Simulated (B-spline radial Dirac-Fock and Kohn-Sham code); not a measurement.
## Form factor and incoherent scattering function of Os²⁸⁺

System: the Os²⁸⁺ ion in the configuration [Kr] 4d10 4f2.

Calculated with a radial B-spline solver, using configuration-average Dirac-Fock orbitals. f₀ is the Fourier transform of the spherical electron density, S the Waller-Hartree incoherent function, and s = sin θ/λ.

```csv
s (Å⁻¹),f₀,S
0,48.000,0.000
0.06,47.868,0.104
0.08,47.766,0.185
0.1,47.636,0.288
0.12,47.477,0.413
0.15,47.187,0.640
0.18,46.836,0.913
0.22,46.278,1.344
0.27,45.444,1.979
0.34,44.048,3.020
0.42,42.180,4.374
0.51,39.820,6.027
0.63,36.433,8.312
0.78,32.152,11.114
0.95,27.678,14.084
1.17,22.964,17.569
1.44,18.958,21.361
1.78,15.891,25.379
2.19,13.415,29.110
2.69,10.775,32.415
3.31,8.025,35.404
4.07,5.950,38.109
5.01,4.762,40.550
```

f₀ starts at the number of electrons, 48, and has fallen to half at s ≈ 1.12 Å⁻¹. The sum of ⟨r²⟩ over the electrons is 4.970 bohr².
